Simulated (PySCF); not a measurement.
PySCF input for AsH2, SMILES [AsH2], multiplicity 2, ωB97X/def2-TZVPD. Geometry optimised at PBE0-D3(BJ)/def2-TZVPD. The isomer is the one that the SMILES or the coordinates give; other isomers of the formula were not compared.

```python
import numpy as np
from pyscf import gto, scf, dft, lo
from pyscf.data import radii
from pyscf.prop.polarizability import uks as pol

mol = gto.M(
    atom='''
    As    0.00000000    0.00000000    0.06125705
    H     0.00000000   -1.08657698   -1.01074123
    H     0.00000000    1.08657686   -1.01074135
    ''',
    basis='def2-TZVPD',
    charge=0,
    spin=1,
    max_memory=1600,
    verbose=4,
)
mf = dft.UKS(mol, xc='wb97x').density_fit(auxbasis='def2-universal-jkfit')
mf.grids.level = 3
mf.conv_tol = 1e-10
mf.max_cycle = 100
mf.kernel()
fine, coarse = mf.grids, dft.Grids(mol).set(level=1).build(with_non0tab=True)
for _ in range(3):  # follow internal instabilities
    mf.grids = coarse
    mo, _, stable, _ = mf.stability(return_status=True, nroots=4)
    mf.grids = fine
    if stable:
        break
    mf.kernel(mf.make_rdm1(mo, mf.mo_occ))
mf.analyze()

# [left out here: the lines that compute and print the populations, bond orders and multipoles]
```

Output:

```
PySCF version 2.14.0

[INPUT] verbose = 4
[INPUT] num. atoms = 3
[INPUT] num. electrons = 35
[INPUT] charge = 0
[INPUT] spin (= nelec alpha-beta = 2S) = 1
[INPUT] symmetry False subgroup None
[INPUT] Mole.unit = angstrom
[INPUT] Symbol           X                Y                Z      unit          X                Y                Z       unit  Magmom
[INPUT]  1 As     0.000000000000   0.000000000000   0.061257050000 AA    0.000000000000   0.000000000000   0.115759047699 Bohr   0.0
[INPUT]  2 H      0.000000000000  -1.086576980000  -1.010741230000 AA    0.000000000000  -2.053332905457  -1.910024107506 Bohr   0.0
[INPUT]  3 H      0.000000000000   1.086576860000  -1.010741350000 AA    0.000000000000   2.053332678690  -1.910024334273 Bohr   0.0

nuclear repulsion = 23.1249262206257
number of shells = 28
number of NR pGTOs = 131
number of NR cGTOs = 72
basis = def2-TZVPD
ecp = {}


[settings echo left out]
init E= -2236.09260341702
  alpha nocc = 18  HOMO = -0.205916237537678  LUMO = 0.0365545689335045
  beta  nocc = 17  HOMO = -0.340384921174648  LUMO = -0.205916237537678

WARN: HOMO -0.205916237537678 >= LUMO -0.205916237537678

cycle= 1 E= -2237.05943473056  delta_E= -0.967  |g|= 0.266  |ddm|= 1.07
  alpha nocc = 18  HOMO = -0.342876162100676  LUMO = 0.0664292444815411
  beta  nocc = 17  HOMO = -0.401407111052269  LUMO = -0.07234595429163
  HOMO = -0.342876162101  LUMO = -0.0723459542916  gap/eV = 7.36150
cycle= 2 E= -2237.06675780041  delta_E= -0.00732  |g|= 0.223  |ddm|= 0.234
  alpha nocc = 18  HOMO = -0.331692600023707  LUMO = 0.0730022533620094
  beta  nocc = 17  HOMO = -0.390665310251627  LUMO = -0.05889515027045
  HOMO = -0.331692600024  LUMO = -0.0588951502705  gap/eV = 7.42320
cycle= 3 E= -2237.07308492181  delta_E= -0.00633  |g|= 0.0135  |ddm|= 0.108
  alpha nocc = 18  HOMO = -0.332045848432165  LUMO = 0.0759763463272121
  beta  nocc = 17  HOMO = -0.389618794337244  LUMO = -0.0549378486044114
  HOMO = -0.332045848432  LUMO = -0.0549378486044  gap/eV = 7.54049
cycle= 4 E= -2237.07327754399  delta_E= -0.000193  |g|= 0.00418  |ddm|= 0.0297
  alpha nocc = 18  HOMO = -0.332058907814505  LUMO = 0.0762135939901931
  beta  nocc = 17  HOMO = -0.388716801216256  LUMO = -0.0539969409965666
  HOMO = -0.332058907815  LUMO = -0.0539969409966  gap/eV = 7.56645
cycle= 5 E= -2237.07329864249  delta_E= -2.11e-05  |g|= 0.000938  |ddm|= 0.00862
  alpha nocc = 18  HOMO = -0.332412095486484  LUMO = 0.0761483805306717
  beta  nocc = 17  HOMO = -0.38893243277556  LUMO = -0.0541205283514259
  HOMO = -0.332412095486  LUMO = -0.0541205283514  gap/eV = 7.57270
cycle= 6 E= -2237.0733004082  delta_E= -1.77e-06  |g|= 0.00027  |ddm|= 0.00272
  alpha nocc = 18  HOMO = -0.332358560238188  LUMO = 0.0761600587238069
  beta  nocc = 17  HOMO = -0.388881238456117  LUMO = -0.0540386191636735
  HOMO = -0.332358560238  LUMO = -0.0540386191637  gap/eV = 7.57347
cycle= 7 E= -2237.07330053822  delta_E= -1.3e-07  |g|= 9.21e-05  |ddm|= 0.000652
  alpha nocc = 18  HOMO = -0.332388617084099  LUMO = 0.0761470132016617
  beta  nocc = 17  HOMO = -0.388913015095797  LUMO = -0.0540631059465042
  HOMO = -0.332388617084  LUMO = -0.0540631059465  gap/eV = 7.57362
cycle= 8 E= -2237.07330055482  delta_E= -1.66e-08  |g|= 2.76e-05  |ddm|= 0.000248
  alpha nocc = 18  HOMO = -0.332384292613314  LUMO = 0.0761471912211729
  beta  nocc = 17  HOMO = -0.388911491459424  LUMO = -0.0540598910485031
  HOMO = -0.332384292613  LUMO = -0.0540598910485  gap/eV = 7.57359
cycle= 9 E= -2237.07330055696  delta_E= -2.14e-09  |g|= 7.76e-06  |ddm|= 8.66e-05
  alpha nocc = 18  HOMO = -0.332384111529064  LUMO = 0.0761477243429365
  beta  nocc = 17  HOMO = -0.388911005355891  LUMO = -0.054059806517686
  HOMO = -0.332384111529  LUMO = -0.0540598065177  gap/eV = 7.57359
cycle= 10 E= -2237.07330055715  delta_E= -1.92e-10  |g|= 1.95e-06  |ddm|= 3e-05
  alpha nocc = 18  HOMO = -0.332383992590609  LUMO = 0.0761477309916252
  beta  nocc = 17  HOMO = -0.388910740751134  LUMO = -0.0540596310422892
  HOMO = -0.332383992591  LUMO = -0.0540596310423  gap/eV = 7.57359
cycle= 11 E= -2237.07330055717  delta_E= -1.73e-11  |g|= 3.59e-07  |ddm|= 6.73e-06
  alpha nocc = 18  HOMO = -0.332384072305839  LUMO = 0.0761477002712905
  beta  nocc = 17  HOMO = -0.388910780684666  LUMO = -0.0540596963176574
  HOMO = -0.332384072306  LUMO = -0.0540596963177  gap/eV = 7.57359
Extra cycle  E= -2237.07330055717  delta_E= 2.27e-12  |g|= 1.61e-07  |ddm|= 1.04e-06
converged SCF energy = -2237.07330055717  <S^2> = 0.7530973  2S+1 = 2.0030949
tot grids = 12280
uhf_internal: lowest eigs of H = [0.21312677 0.33768782 0.3941792  0.40196563]
<class 'pyscf.df.df_jk.DFUKS'> wavefunction is stable in the internal stability analysis
**** SCF Summaries ****
Total Energy =                       -2237.073300557166931
Nuclear Repulsion Energy =              23.124926220625721
One-electron Energy =                -3161.306346797712649
Two-electron Energy =                  901.108120019920079
[...]
MO #59  energy= 2.11429655329544   | 2.11539388406819   occ= 0 | 0
MO #60  energy= 2.37768837609073   | 2.38006083367589   occ= 0 | 0
MO #61  energy= 2.38729167810209   | 2.40162416519884   occ= 0 | 0
MO #62  energy= 2.41779047662989   | 2.42071935949349   occ= 0 | 0
MO #63  energy= 2.61880915380735   | 2.61967719217833   occ= 0 | 0
MO #64  energy= 2.66641985760852   | 2.66501835704091   occ= 0 | 0
MO #65  energy= 2.90176869889219   | 2.90433385321655   occ= 0 | 0
MO #66  energy= 3.08853017209421   | 3.09189381054      occ= 0 | 0
MO #67  energy= 3.30852188500846   | 3.31739419108932   occ= 0 | 0
MO #68  energy= 3.3127151064275    | 3.32143327906113   occ= 0 | 0
MO #69  energy= 3.32532352451314   | 3.3275913797868    occ= 0 | 0
MO #70  energy= 3.35832757968624   | 3.36553217007795   occ= 0 | 0
MO #71  energy= 3.68766491628142   | 3.7001899432919    occ= 0 | 0
MO #72  energy= 6.21434604544023   | 6.22223625142427   occ= 0 | 0

To work with the spin densities directly, `use mulliken_meta_spin()` only printing them here.

 ** Mulliken spin pop alpha/beta on meta-lowdin orthogonal AOs **
 ** Mulliken Spin Density (per AO)  **
spin_pop of  0 As 1s       -0.00000
spin_pop of  0 As 2s       -0.00000
spin_pop of  0 As 3s        0.00003
spin_pop of  0 As 4s        0.01710
spin_pop of  0 As 5s       -0.00015
spin_pop of  0 As 6s        0.00011
spin_pop of  0 As 7s       -0.00000
spin_pop of  0 As 2px       0.00000
spin_pop of  0 As 2py       0.00000
spin_pop of  0 As 2pz       0.00000
spin_pop of  0 As 3px       0.00009
spin_pop of  0 As 3py       0.00000
spin_pop of  0 As 3pz       0.00000
spin_pop of  0 As 4px       0.99742
spin_pop of  0 As 4py       0.01533
spin_pop of  0 As 4pz      -0.00392
spin_pop of  0 As 5px       0.00062
spin_pop of  0 As 5py       0.00117
spin_pop of  0 As 5pz       0.00073
spin_pop of  0 As 6px       0.00000
spin_pop of  0 As 6py       0.00004
spin_pop of  0 As 6pz       0.00005
spin_pop of  0 As 3dxy     -0.00008
spin_pop of  0 As 3dyz     -0.00002
spin_pop of  0 As 3dz^2    -0.00003
spin_pop of  0 As 3dxz     -0.00007
spin_pop of  0 As 3dx2-y2   -0.00009
spin_pop of  0 As 4dxy      0.00007
spin_pop of  0 As 4dyz      0.00029
spin_pop of  0 As 4dz^2     0.00097
spin_pop of  0 As 4dxz      0.00118
spin_pop of  0 As 4dx2-y2    0.00091
spin_pop of  0 As 5dxy      0.00001
spin_pop of  0 As 5dyz      0.00003
spin_pop of  0 As 5dz^2    -0.00004
spin_pop of  0 As 5dxz      0.00003
spin_pop of  0 As 5dx2-y2   -0.00010
spin_pop of  0 As 6dxy      0.00000
spin_pop of  0 As 6dyz     -0.00001
spin_pop of  0 As 6dz^2     0.00000
spin_pop of  0 As 6dxz      0.00000
spin_pop of  0 As 6dx2-y2    0.00001
spin_pop of  0 As 7dxy      0.00000
spin_pop of  0 As 7dyz      0.00000
spin_pop of  0 As 7dz^2    -0.00001
spin_pop of  0 As 7dxz      0.00000
spin_pop of  0 As 7dx2-y2   -0.00001
spin_pop of  0 As 4f-3     -0.00005
spin_pop of  0 As 4f-2      0.00000
spin_pop of  0 As 4f-1     -0.00001
spin_pop of  0 As 4f+0      0.00002
spin_pop of  0 As 4f+1      0.00000
spin_pop of  0 As 4f+2     -0.00015
spin_pop of  0 As 4f+3      0.00000
spin_pop of  1 H 1s       -0.01642
spin_pop of  1 H 2s        0.00021
spin_pop of  1 H 3s        0.00008
spin_pop of  1 H 2px       0.00035
spin_pop of  1 H 2py       0.00006
spin_pop of  1 H 2pz      -0.00007
spin_pop of  1 H 3px       0.00000
spin_pop of  1 H 3py       0.00002
spin_pop of  1 H 3pz       0.00001
spin_pop of  2 H 1s       -0.01642
spin_pop of  2 H 2s        0.00021
spin_pop of  2 H 3s        0.00008
spin_pop of  2 H 2px       0.00035
spin_pop of  2 H 2py       0.00006
spin_pop of  2 H 2pz      -0.00007
spin_pop of  2 H 3px       0.00000
spin_pop of  2 H 3py       0.00002
spin_pop of  2 H 3pz       0.00001
 ** Mulliken Spin Density (per atom)  **
spin density of  0 As =      1.03149
spin density of  1 H =     -0.01575
spin density of  2 H =     -0.01575
 ** Mulliken pop alpha/beta on meta-lowdin orthogonal AOs **
 ** Mulliken pop       alpha | beta **
pop of  0 As 1s        0.99999 | 0.99999
pop of  0 As 2s        0.99983 | 0.99983
pop of  0 As 3s        0.99942 | 0.99939
pop of  0 As 4s        0.87580 | 0.85870
pop of  0 As 5s        0.00167 | 0.00182
pop of  0 As 6s        0.00053 | 0.00042
pop of  0 As 7s        0.00025 | 0.00025
pop of  0 As 2px       0.99999 | 0.99999
pop of  0 As 2py       0.99999 | 0.99999
pop of  0 As 2pz       0.99999 | 0.99999
pop of  0 As 3px       0.99993 | 0.99984
pop of  0 As 3py       0.99989 | 0.99989
pop of  0 As 3pz       0.99990 | 0.99990
pop of  0 As 4px       0.99751 | 0.00008
pop of  0 As 4py       0.46834 | 0.45300
pop of  0 As 4pz       0.64191 | 0.64583
pop of  0 As 5px       0.00062 | 0.00000
pop of  0 As 5py       0.00537 | 0.00420
pop of  0 As 5pz       0.00243 | 0.00170
pop of  0 As 6px       0.00010 | 0.00009
pop of  0 As 6py       0.00172 | 0.00167
pop of  0 As 6pz       0.00061 | 0.00056
pop of  0 As 3dxy      0.99984 | 0.99992
pop of  0 As 3dyz      0.99976 | 0.99977
pop of  0 As 3dz^2     0.99985 | 0.99989
pop of  0 As 3dxz      0.99985 | 0.99992
pop of  0 As 3dx2-y2    0.99980 | 0.99989
pop of  0 As 4dxy      0.00013 | 0.00006
pop of  0 As 4dyz      0.00515 | 0.00486
pop of  0 As 4dz^2     0.00288 | 0.00191
pop of  0 As 4dxz      0.00125 | 0.00006
pop of  0 As 4dx2-y2    0.00254 | 0.00164
pop of  0 As 5dxy      0.00001 | 0.00001
pop of  0 As 5dyz      0.00027 | 0.00024
pop of  0 As 5dz^2     0.00005 | 0.00008
pop of  0 As 5dxz      0.00004 | 0.00001
pop of  0 As 5dx2-y2    0.00006 | 0.00016
pop of  0 As 6dxy      0.00000 | 0.00000
pop of  0 As 6dyz      0.00002 | 0.00004
pop of  0 As 6dz^2     0.00001 | 0.00000
pop of  0 As 6dxz      0.00000 | 0.00000
pop of  0 As 6dx2-y2    0.00003 | 0.00002
pop of  0 As 7dxy      0.00000 | 0.00000
pop of  0 As 7dyz      0.00000 | 0.00000
pop of  0 As 7dz^2     0.00000 | 0.00001
pop of  0 As 7dxz      0.00000 | 0.00000
pop of  0 As 7dx2-y2    0.00000 | 0.00001
pop of  0 As 4f-3      0.00000 | 0.00005
pop of  0 As 4f-2      0.00000 | 0.00000
pop of  0 As 4f-1      0.00000 | 0.00001
pop of  0 As 4f+0      0.00004 | 0.00003
pop of  0 As 4f+1      0.00001 | 0.00000
pop of  0 As 4f+2      0.00028 | 0.00044
pop of  0 As 4f+3      0.00000 | 0.00000
pop of  1 H 1s        0.49098 | 0.50740
pop of  1 H 2s        0.00220 | 0.00199
pop of  1 H 3s        0.00029 | 0.00021
pop of  1 H 2px       0.00036 | 0.00001
pop of  1 H 2py       0.00091 | 0.00085
pop of  1 H 2pz       0.00073 | 0.00080
pop of  1 H 3px       0.00001 | 0.00000
pop of  1 H 3py       0.00024 | 0.00022
pop of  1 H 3pz       0.00045 | 0.00044
pop of  2 H 1s        0.49098 | 0.50740
pop of  2 H 2s        0.00220 | 0.00199
pop of  2 H 3s        0.00029 | 0.00021
pop of  2 H 2px       0.00036 | 0.00001
pop of  2 H 2py       0.00091 | 0.00085
pop of  2 H 2pz       0.00073 | 0.00080
pop of  2 H 3px       0.00001 | 0.00000
pop of  2 H 3py       0.00024 | 0.00022
pop of  2 H 3pz       0.00045 | 0.00044
In total            18.00000 | 17.00000
 [note: PySCF takes these on meta-Lowdin orbitals]
 ** Mulliken atomic charges   ( Nelec_alpha | Nelec_beta ) **
charge of  0As =      0.01617  (    17.00766     15.97617 )
charge of  1H =     -0.00809  (     0.49617      0.51192 )
charge of  2H =     -0.00809  (     0.49617      0.51192 )
Dipole moment(X, Y, Z, Debye): -0.00000, -0.00000, -0.29461
Mulliken charges [-0.1831  0.0916  0.0916] spin [ 1.0446 -0.0223 -0.0223]
lowdin charges [ 0.5721 -0.286  -0.286 ] spin [0.8671 0.0664 0.0664]
meta_lowdin charges [ 0.0162 -0.0081 -0.0081] spin [ 1.0315 -0.0157 -0.0157]
bond order As1-H2: Mayer 0.999, Wiberg (Lowdin) 1.420
bond order As1-H3: Mayer 0.999, Wiberg (Lowdin) 1.420
bond order H2-H3: Mayer -0.006, Wiberg (Lowdin) 0.218
dipole / D [-0.     -0.     -0.2946] traceless quadrupole (Buckingham) / D A [[-0.2882 -0.     -0.    ]
 [-0.      1.1892 -0.    ]
 [-0.     -0.     -0.9009]]
ESP charges [-0.0596  0.0298  0.0298]
Isotropic polarizability 34.0840546106
Polarizability anisotropy 4.5599895684
```

The calculation finished and met its thresholds.

Cost: roughly 12 core-seconds.
